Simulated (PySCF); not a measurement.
**Löwdin shares of the frontier orbitals**

Compound: cyclo-(Cl2SiCH2)2, C2H4Cl4Si2.
Structure used (PBE0-D3(BJ)/def2-SVP), in Å, numbered top down from 1:
```
atom  x, y, z in Å
Si1   -1.226   -0.129   -0.371
Cl2   -2.306    1.342   -1.323
Cl3   -2.392   -1.803   -0.108
C4    -0.407    0.462    1.221
Si5    1.244    0.126    0.375
Cl6    2.377   -1.304    1.330
Cl7    2.364    1.827    0.085
C8     0.425   -0.493   -1.206
H9    -0.594    1.513    1.487
H10   -0.606   -0.172    2.099
H11    0.603   -1.555   -1.433
H12    0.634    0.106   -2.105
```

Method: PySCF, TDDFT CAM-B3LYP/def2-SVPD, vertical, gas phase, core orbitals frozen in the response.

Frontier orbitals with the atoms that hold most of them (Löwdin shares over 4%, at most four atoms; ? is withheld):

| orbital | ε (eV) | atoms |
| --- | --- | --- |
| HOMO-3 | -10.88 | Cl2 36%, Cl3 34%, Cl7 7%, Cl6 7% |
| HOMO-2 | -10.88 | Cl7 43%, Cl6 42% |
| HOMO-1 | -10.40 | C8 14%, C4 14%, Cl6 13%, Cl3 13% |
| HOMO | -9.81 | ? |
| LUMO | ? | ? |
| LUMO+1 | 0.27 | C4 15%, C8 15%, Si5 14%, Si1 14% |
| LUMO+2 | 1.07 | Si5 12%, Si1 12%, Cl3 11%, Cl6 11% |

Question: Give the leading atoms of the LUMO.

Answer: Si1 (bonded to 2 C and 2 Cl) 16%; Si5 (bonded to 2 C and 2 Cl) 16%; Cl6 (bonded to Si) 15%; Cl3 (bonded to Si) 15%. By element: silicon 33%, chlorine 30% or more.

Question: Give the leading atoms of the HOMO.

Answer: C4 (bonded to 2 Si and 2 H) 18%; C8 (bonded to 2 Si and 2 H) 18%; Cl3 (bonded to Si) 11%; Cl6 (bonded to Si) 11%. By element: carbon 36%, chlorine 22% or more.

Question: What is the LUMO energy, and the HOMO–LUMO gap?

Answer: ε(LUMO) = 0.20 eV; the gap is 10.00 eV (0.3676 hartree).

Question: The HOMO–LUMO gap is 10.00 eV. Where does the response calculation put the lowest singlet, and from which orbitals?

Answer: S1 is at 6.47 eV (f = 0.0000), 3.53 eV below the gap, made of HOMO→LUMO+1 (93%). Its leading pair isn't HOMO and LUMO; the energies of that pair differ by 10.08 eV. 

Question: Give energy, strength and leading configuration of S1, S2, S3 and S5, and follow the Löwdin shares of the leading atoms from the occupied to the empty orbital.

Answer: 
- S1 (6.47 eV, f 0.0000), HOMO→LUMO+1 (93%): C4 18% → 15%, C8 18% → 15%
- S2 (6.91 eV, f 0.0000), HOMO→LUMO (82%): C4 18% → at most 15%, C8 18% → at most 15%, Si1 at most 11% → 16%, Si5 at most 11% → 16%
- S3 (7.21 eV, f 0.0002), HOMO-1→LUMO+1 (89%): C8 14% → 15%, C4 14% → 15%
- S5 (7.71 eV, f 0.298), HOMO-1→LUMO (80%): C8 14% → at most 15%, C4 14% → at most 15%, Si1 at most 13% → 16%, Si5 at most 13% → 16%

Orbitals of the list HOMO-3 to LUMO+2 that lie within 0.01 eV of each other are written together with a slash and their weights summed (≥ marks a lower bound); for degenerate orbitals outside that list single weights are arbitrary.

One conformer stands for the species.

The TDDFT CAM-B3LYP/def2-SVPD run behind this (12 atoms in its input) needed 7 min of wall time on one thread of Arm Neoverse N1, with a peak memory of 1.4 GiB. The host was shared, so the time is rough.
